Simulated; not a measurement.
The numbers below are computed, except where a source is named.
Question: Md, 101 electrons, occupied as [Rn] 5f13 7s2. Level of theory: Dirac Kohn-Sham, PBE, spin-unpolarised, spherical densities, finite nucleus; open shells fill j = l - 1/2 first; Fermi nuclear charge, rms radius 5.89 fm (estimated from 0.836 A^(1/3) + 0.57 fm) (a radial shooting solver on a logarithmic mesh with Libxc functionals).

Spin-orbit splittings of the eigenvalues, e(l+1/2) - e(l-1/2), with zeta = 2 splitting/(2l+1) and mean radii in bohr:

| shell | occ. | splitting (eV) | zeta (eV) | <r> j=l-1/2 | <r> j=l+1/2 |
|---|---|---|---|---|---|
| 2p | 6 | 6158 | 4106 | 0.03877 | 0.05031 |
| 3p | 6 | 1453 | 968.8 | 0.1188 | 0.1394 |
| 3d | 10 | 277.0 | 110.8 | 0.1196 | 0.1255 |
| 4p | 6 | ? | ? | 0.2712 | 0.3103 |
| 4d | 10 | 69.94 | 27.98 | 0.3037 | 0.3148 |
| 4f | 14 | 19.54 | 5.584 | 0.2970 | 0.3023 |
| 5p | 6 | 103.4 | 68.95 | 0.5726 | 0.6547 |
| 5d | 10 | 15.24 | 6.094 | 0.7142 | 0.7422 |
| 5f | 13 | 2.136 | 0.6104 | 1.070 | 1.120 |
| 6p | 6 | 15.49 | 10.33 | 1.376 | 1.676 |

Estimate the 4p splitting.

Answer: 396.2 eV (zeta = 264.2 eV).

Cost: the run behind this took 0.21 s of wall time on one thread (processor not recorded).
